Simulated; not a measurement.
`O[SiH2]N[SiH3]`. Total charge 0; spin multiplicity 1.

```
atom   x (Å)   y (Å)   z (Å)
  O1  -1.732  -1.087   1.448
 Si2  -1.148  -0.770  -0.057
  N3   0.539  -0.445  -0.101
 Si4   1.352   1.041  -0.440
  H5  -1.643  -0.401   2.111
  H6  -1.466  -2.007  -0.806
  H7  -1.796   0.428  -0.648
  H8   1.140  -1.236   0.095
  H9   2.082   1.010  -1.737
 H10   0.324   2.110  -0.487
 H11   2.349   1.355   0.621
```

Task: What are the harmonic wavenumbers in cm⁻¹ at PBE0-D4/def2-TZVP (finite differences of forces, unscaled)? (Estimate.)

Result: the program gave: 50, 59, 205, 224, 312, 424, 591, 621, 713, 746, 832, 854, 907, 920, 936, 951, 965, 966, 1001, 1211, 2204, 2212, 2223, 2243, 2253, 3591, 3919.

Task: Is this a minimum?

Result: Yes, all 27 modes are real.

Task: Give the ideal-gas thermochemistry at 298.15 K and 1 bar (rigid rotor, harmonic oscillator; point group C1, symmetry number 1).

Result: Zero-point energy 192.2 kJ/mol; H(298) − E = 213.7 kJ/mol; entropy 351.6 J/(mol·K), of which translation 165.4, rotation 110.2, vibration 76.1; G(298) − E = 108.8 kJ/mol. Modes under 100 cm⁻¹ are hindered rotations or soft bends, so the harmonic entropy is rough.

Task: Rotational constants (cm⁻¹)?

Result: 0.4321, 0.06456, 0.06213.

Wall-clock times of runs on this molecule (11 atoms): PBE0-D4/def2-TZVP relaxation, 25 s; PBE0-D4/def2-TZVP vibrational analysis, 74 s. They ran on 4 threads of Intel Xeon Platinum 8488C. The hosts were shared, and the program was a development build.
